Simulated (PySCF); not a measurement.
C6H4Cl, charge +3, singlet, at a GFN2-xTB geometry of the parent state (a state made from the parent by changing its charge); SVWN5/STO-3G in PySCF.

PySCF was given this input:
```python
from pyscf import gto, scf, dft

mol = gto.Mole()
mol.atom = '''
    Cl    1.93825069    1.04882747    0.02645322
    C     0.45458217    0.24089651    0.00614659
    C     0.46445102   -1.19249117   -0.00999275
    C    -0.76461497   -1.66688391   -0.02461017
    C    -2.01873151   -1.25018804   -0.02933668
    C    -1.96135740    0.16892572   -0.01285265
    C    -0.78457867    0.88006295    0.00404910
    H     1.38960991   -1.74343539   -0.00926089
    H    -2.94210276   -1.79994508   -0.04250556
    H    -2.92020087    0.67064053   -0.01439491
    H    -0.81607190    1.96074060    0.01603603
'''
mol.basis = 'sto-3g'
mol.charge = 3
mol.verbose = 4
mol.build()

mf = dft.RKS(mol)
mf.xc = 'lda,vwn'
mf.kernel()
```

What does PySCF print? Leave out banner, timings and long lists.


```
PySCF version 2.14.0

[INPUT] verbose = 4
[INPUT] num. atoms = 11
[INPUT] num. electrons = 54
[INPUT] charge = 3
[INPUT] spin (= nelec alpha-beta = 2S) = 0
[INPUT] symmetry False subgroup None
[INPUT] Mole.unit = angstrom
[INPUT] Symbol           X                Y                Z      unit          X                Y                Z       unit  Magmom
[...]
nuclear repulsion = 308.471908694412
number of shells = 27
number of NR pGTOs = 129
number of NR cGTOs = 43
basis = sto-3g
ecp = {}

******** <class 'pyscf.dft.rks.RKS'> ********
method = RKS
initial guess = minao
damping factor = 0
level_shift factor = 0
DIIS = <class 'pyscf.scf.diis.CDIIS'>
diis_start_cycle = 1
diis_space = 8
diis_damp = 0
SCF conv_tol = 1e-09
SCF conv_tol_grad = None
SCF max_cycles = 50
direct_scf = True
direct_scf_tol = 1e-13
XC library pyscf.dft.libxc version 7.1.2
    S. Lehtola, C. Steigemann, M. J. T. Oliveira, and M. A. L. Marques,  SoftwareX 7, 1–5 (2018)
XC functionals = lda,vwn
    P. A. M. Dirac,  Math. Proc. Cambridge Philos. Soc. 26, 376 (1930)
    F. Bloch,  Z. Phys. 57, 545 (1929)
    S. H. Vosko, L. Wilk, and M. Nusair,  Can. J. Phys. 58, 1200 (1980)
radial grids:
    Treutler-Ahlrichs [JCP 102, 346 (1995); DOI:10.1063/1.469408] (M4) radial grids

becke partition: Becke, JCP 88, 2547 (1988); DOI:10.1063/1.454033
pruning grids: <function nwchem_prune>
grids dens level: 3
symmetrized grids: False
atomic radii adjust function: <function treutler_atomic_radii_adjust>
small_rho_cutoff = 0
Set gradient conv threshold to 3.16228e-05
Initial guess from minao.
tot grids = 142824
init E= -680.609535006409
[...]
cycle= 1 E= -677.827617816531  delta_E= 2.78  |g|= 0.736  |ddm|=    5
[...]
cycle= 2 E= -673.645638917807  delta_E= 4.18  |g|= 2.36  |ddm|= 5.04
[...]
cycle= 3 E= -677.538445057465  delta_E= -3.89  |g|= 0.921  |ddm|=  4.9
[...]
cycle= 4 E= -677.992186129249  delta_E= -0.454  |g|= 0.387  |ddm|= 2.59
[...]
cycle= 5 E= -677.950274028829  delta_E= 0.0419  |g|= 0.495  |ddm|= 2.08
[...]
cycle= 6 E= -678.033536319657  delta_E= -0.0833  |g|= 0.285  |ddm|= 2.25
[...]
cycle= 7 E= -678.040902704243  delta_E= -0.00737  |g|= 0.235  |ddm|= 1.37
[...]
cycle= 8 E= -678.012106608423  delta_E= 0.0288  |g|= 0.318  |ddm|=  1.7
[...]
cycle= 9 E= -678.06491763282  delta_E= -0.0528  |g|= 0.0815  |ddm|=  1.2
[...]
cycle= 10 E= -678.064225029822  delta_E= 0.000693  |g|= 0.0796  |ddm|= 0.0898
[...]
cycle= 11 E= -678.063387855695  delta_E= 0.000837  |g|= 0.0874  |ddm|=  0.1
[...]
[...]
[...]
cycle= 30 E= -678.058569549967  delta_E= -0.265  |g|= 0.146  |ddm|= 2.61

WARN: HOMO -0.925242343790802 == LUMO -0.924713016259556

cycle= 31 E= -678.067521704178  delta_E= -0.00895  |g|= 0.0304  |ddm|= 0.458
[...]
cycle= 32 E= -677.789150592768  delta_E= 0.278  |g|= 0.593  |ddm|= 2.67
[...]
cycle= 33 E= -677.975295309942  delta_E= -0.186  |g|= 0.405  |ddm|= 2.04
[...]
cycle= 34 E= -678.052461839901  delta_E= -0.0772  |g|= 0.167  |ddm|= 1.32

WARN: HOMO -0.924956375864378 == LUMO -0.924433237893298

cycle= 35 E= -678.06051771391  delta_E= -0.00806  |g|= 0.112  |ddm|= 1.23
[...]
cycle= 36 E= -678.060762194051  delta_E= -0.000244  |g|= 0.112  |ddm|= 1.01
[...]
cycle= 37 E= -678.063248575914  delta_E= -0.00249  |g|= 0.0901  |ddm|= 0.125

WARN: HOMO -0.925278661170439 == LUMO -0.924570333766292

cycle= 38 E= -678.065532504523  delta_E= -0.00228  |g|= 0.0623  |ddm|= 0.132

WARN: HOMO -0.925230848871868 == LUMO -0.924666921186308

cycle= 39 E= -678.06395862609  delta_E= 0.00157  |g|= 0.0813  |ddm|= 0.0996

WARN: HOMO -0.925148111055655 == LUMO -0.92470582369572

cycle= 40 E= -678.063757623175  delta_E= 0.000201  |g|= 0.0835  |ddm|= 0.0158

WARN: HOMO -0.925179755028363 == LUMO -0.924490265945977

cycle= 41 E= -677.79618938194  delta_E= 0.268  |g|= 0.578  |ddm|= 2.68

WARN: HOMO -0.925203986331615 == LUMO -0.924573636112286

cycle= 42 E= -677.803906588751  delta_E= -0.00772  |g|= 0.584  |ddm|= 0.669

WARN: HOMO -0.925357328938252 == LUMO -0.924652771564085

cycle= 43 E= -678.067536805041  delta_E= -0.264  |g|= 0.0257  |ddm|= 2.68
[...]
cycle= 44 E= -677.78920894398  delta_E= 0.278  |g|= 0.593  |ddm|= 2.67

WARN: HOMO -0.924845631489078 == LUMO -0.924764925964028

cycle= 45 E= -677.833203646065  delta_E= -0.044  |g|= 0.57  |ddm|= 0.89

WARN: HOMO -0.925003265750234 == LUMO -0.924752802927501

cycle= 46 E= -678.029071907664  delta_E= -0.196  |g|= 0.249  |ddm|= 2.59

WARN: HOMO -0.924652356704501 == LUMO -0.924428227717006

cycle= 47 E= -678.064093825571  delta_E= -0.035  |g|= 0.0798  |ddm|= 1.43

WARN: HOMO -0.924998136425628 == LUMO -0.924725633542121

cycle= 48 E= -678.043560577796  delta_E= 0.0205  |g|= 0.21  |ddm|= 0.705

WARN: HOMO -0.925011121515854 == LUMO -0.924673304113196

cycle= 49 E= -678.048067052847  delta_E= -0.00451  |g|= 0.189  |ddm|= 0.118

WARN: HOMO -0.925068424823341 == LUMO -0.924767513555958

cycle= 50 E= -678.054621271873  delta_E= -0.00655  |g|= 0.151  |ddm|= 1.55
SCF not converged.
SCF energy = -678.054621271873
```

Convergence was not reached.
